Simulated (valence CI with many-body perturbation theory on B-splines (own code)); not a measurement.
**Ts¹²⁺: magnetic and hyperfine properties of the levels**

Computed by configuration interaction combined with many-body perturbation theory (CI+MBPT): five valence electrons over a frozen Dirac-Fock core [Rn] 5f14, a basis of 7 s, 7 p, 8 d, 6 f, 4 g, 1 h functions for each j, with the one-electron correlation potential Σ1 (screened to all orders), the two-electron term Σ2, the three-electron term Σ3, Breit, model QED; selected single and double excitations, second order for the rest, scaled by the run's own slope (own B-spline code, finite nucleus).

No measured levels were compared; by estimate terms of the open shell hold to 2 to 4 % of their energy, and close levels can change places. Core correlation moves these levels by up to 18000 cm⁻¹, and in measured spectra 5 to 20 % of such shifts remained as error; rates that hang on mixing are uncertain with them. Among the levels kept, up to 490 cm⁻¹ of a level comes from second order outside the variational space, and about a tenth of that is noise between levels of different J, which matters for small intervals. Only levels of the ground parity were solved; by the run's estimate the other parity begins above the list, which can be wrong where configurations are misplaced. The start configuration was taken from a lighter ion of the sequence.

A/g_I is the dipole constant over the nuclear g factor μ/I (μ in nuclear magnetons, uniformly magnetised nucleus), B/Q the quadrupole constant per barn. Both hold the static response of the core; the bare values leave it out. Large factors of s and p1/2 electrons are usually good to 5 to 10 %; those of open d and f shells near neutrality can be off by tens of per cent, and small factors of p3/2, d and f electrons come from cancelling terms and can be off by a factor of two or in sign, in half-filled shells by more. B is blank for J = 1/2, where it vanishes, and for nearly pure S terms. Energies count from the lowest level.

Levels are named by their leading jj configuration (3d3/2^4 stands for four electrons in 3d with j = 3/2), which in mixed levels can hold well under half, so a name can repeat and another be missing. Letters in brackets count levels of one name in rising energy.

```csv
Level,E (cm⁻¹),g,A/g_I (MHz),A/g_I bare,B/Q (MHz/b),B/Q bare
(6d3/2^4 6d5/2) J=5/2,0.0,1.326,-3160,2400,5900,4150
(6d3/2^3 6d5/2^2) J=5/2 [a],48218,1.345,-2890,1010,2130,1320
(6d3/2^3 6d5/2^2) J=7/2 [a],62158,1.174,16.9,2850,7960,6810
(6d3/2^3 6d5/2^2) J=3/2 [a],63540,1.181,-504,4430,5750,4820
(6d3/2^3 6d5/2^2) J=11/2,66155,1.115,571,4040,-1450,-2270
(6d3/2^3 6d5/2^2) J=9/2,70135,1.144,147,3500,7330,6060
(6d3/2^3 6d5/2^2) J=5/2 [b],72418,1.140,-259,3320,-240,61.6
(6d3/2^3 6d5/2^2) J=1/2,74860,1.782,1290,7490,,
(6d3/2^3 6d5/2^2) J=7/2 [b],78748,1.074,814,4230,-8430,-7300
(6d3/2^3 6d5/2^2) J=3/2 [b],95025,0.794,4840,6720,-7640,-6530
(6d3/2^2 6d5/2^3) J=5/2 [a],110120,1.307,-1560,799,285,121
(6d3/2^2 6d5/2^3) J=7/2 [a],119380,1.220,-804,2480,196,233
(6d3/2^2 6d5/2^3) J=11/2,122460,1.094,1250,3990,-4.39,-84.4
(6d3/2^2 6d5/2^3) J=9/2 [a],123390,1.150,763,3730,-718,-590
(6d3/2^2 6d5/2^3) J=1/2 [a],125170,0.505,11100,13700,,
(6d3/2^2 6d5/2^3) J=3/2 [a],128930,1.169,420,3790,36.9,-143
(6d3/2^2 6d5/2^3) J=5/2 [b],129590,1.009,2050,4480,-1100,-779
(6d3/2^2 6d5/2^3) J=13/2,129940,1.076,1350,4280,-93.2,-135
(6d3/2^2 6d5/2^3) J=9/2 [b],138320,1.113,915,3890,413,430
(6d3/2^2 6d5/2^3) J=7/2 [b],138680,0.997,2340,5230,211,304
(6d3/2^2 6d5/2^3) J=5/2 [c],140370,1.053,2400,5020,808,555
(6d3/2^2 6d5/2^3) J=3/2 [b],141940,0.864,3890,6100,667,591
(6d3/2^2 6d5/2^3) J=1/2 [b],147010,1.785,-5450,669,,
(6d3/2^2 6d5/2^3) J=7/2 [c],148610,1.043,1640,4730,-938,-813
(6d3/2^2 6d5/2^3) J=9/2 [c],158140,1.107,1260,4180,1770,1860
(6d3/2^4 7s) J=1/2,164530,2.418,561000,528000,,
(6d3/2^2 6d5/2^3) J=3/2 [c],171620,1.189,-1900,1600,-1670,-1320
(6d3/2^2 6d5/2^3) J=5/2 [d],175460,1.229,-657,3430,847,1010
(6d3/2 6d5/2^4) J=5/2 [a],184150,1.197,904,2040,-1730,-1110
(6d3/2 6d5/2^4) J=7/2 [a],193140,1.189,-4.65,3180,-8760,-7540
(6d3/2 6d5/2^4) J=3/2 [a],194980,0.998,4160,5080,-6210,-5350
(6d3/2 6d5/2^4) J=11/2,197530,1.076,1550,4190,1350,2190
(6d3/2 6d5/2^4) J=9/2,203060,1.119,1650,4290,-8470,-7160
(6d3/2 6d5/2^4) J=5/2 [b],207630,1.120,909,3810,961,687
(6d3/2 6d5/2^4) J=7/2 [b],209970,1.013,2840,4930,9740,8310
(6d3/2^3 6d5/2 7s) J=3/2 [a],212060,1.760,170000,160000,1900,1350
(6d3/2 6d5/2^4) J=1/2,217250,1.263,5930,2290,,
(6d3/2^3 6d5/2 7s) J=5/2 [a],228220,1.426,86500,83600,7430,6080
(6d3/2^3 6d5/2 7s) J=1/2,228850,1.210,-145000,-135000,,
(6d3/2^3 6d5/2 7s) J=9/2,231660,1.221,67700,66300,-688,-1970
```

Timing: the run behind this needed 12 min (wall time) on one thread of Intel Xeon at 2.3 GHz. The host was shared with other jobs, which can slow a run.
